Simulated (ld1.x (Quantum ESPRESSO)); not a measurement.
## Pseudopotential generation for Tm: ultrasoft, PBE, scalar-relativistic.

thulium, ultrasoft, made with ld1.x (Quantum ESPRESSO) 7.5 (PBE, scalar-relativistic). Core [Kr] 4d10, reference 4f13 5s2 5p6 5d0 6s0 6p0 (charge +2). Waves: 5s (bound): rcut 1.55, rcutus 1.65 bohr; 6s (bound, empty): rcut 1.55, rcutus 1.65 bohr; 5p (bound): rcut 1.90, rcutus 2.15 bohr; 6p (bound, empty): rcut 1.90, rcutus 2.15 bohr; 5d (bound, empty): rcut 1.85, rcutus 2.10 bohr; 5d channel at 0.1 Ry: rcut 1.85, rcutus 2.10 bohr; 4f (bound): rcut 1.00, rcutus 1.10 bohr; 4f channel at 3.7 Ry: rcut 1.00, rcutus 1.10 bohr. Local part: all-electron potential smoothed inside 1.60 bohr (lloc = -1). Core correction: none. Augmentation charge: PSQ, inside the norm-conserving radii.

Problem. Does the generator finish with these settings?

Solution. Yes, a potential is produced and its reference levels are reproduced.

Problem. Is the overlap operator S = 1 + Σ q|β⟩⟨β| positive definite (Bessel basis up to 400 Ry)?

Solution. No: its lowest eigenvalue is -0.029, in the p channel, so the generalised eigenproblem breaks down once the basis is large enough.

Its largest configuration-test error is -242 meV (4f12 5s2 5p6 5d0 6s0 6p0). Test run stopped at test 4 of 7 (negative rho).

The ghost test of this file was not conclusive. Its overlap operator is not positive definite in a basis up to 400 Ry (lowest eigenvalue p -0.03), so the file is unfit for use: the generalised eigenproblem breaks down once the basis is large enough, and its test numbers describe a broken file.

Run time: the run behind this took 1.9 s on one thread (processor not recorded).
